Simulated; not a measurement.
The same redistribution along the group C, Si, Ge.

Gas-phase electronic energies from the program, PBE0-D4/def2-TZVP geometries. CCSD(T)/CBS adds triple-zeta CCSD(T) − MP2 to the extrapolated MP2 energy (def2 sets, frozen cores). DFT in def2-TZVPP. Elements past krypton have def2 core potentials. For Ge, Hf, I outer-core shells are correlated without core-valence functions, which leaves a few kJ/mol of doubt a bond. Scalar relativity is left out up to krypton.

| reaction | r2SCAN-D4 (kJ/mol) | HF/CBS(def2) (kJ/mol) |
| --- | --- | --- |
| `FC(Cl)(Cl)Cl` + `[F][Hf]([F])([F])[I]` → `FC(Cl)(Cl)I` + `[F][Hf]([F])([F])[Cl]` | -18 | -9 |
| `F[Si](Cl)(Cl)Cl` + `[F][Hf]([F])([F])[I]` → `F[Si](Cl)(Cl)I` + `[F][Hf]([F])([F])[Cl]` | 7 | 15 |
| `[F][Ge]([Cl])([Cl])[Cl]` + `[F][Hf]([F])([F])[I]` → `[F][Ge]([Cl])([Cl])[I]` + `[F][Hf]([F])([F])[Cl]` | -24 | -15 |

Problem. Give the CCSD(T)/CBS values in the same order. (Best estimate.)

Solution. Computed: -22, 5, -24 kJ/mol.

Largest T1 diagnostic: 0.016, for `[F][Hf]([F])([F])[Cl]`.

Wall times of runs on species here: CCSD(T)/def2-TZVPP single point (8 runs), 3 s to 2.4 min each. They ran on 2 to 4 threads of various AMD EPYC, Arm Neoverse and Intel Xeon processors, plus one NVIDIA H100 GPU for one of the runs. Shared hosts and GPUs; development build.
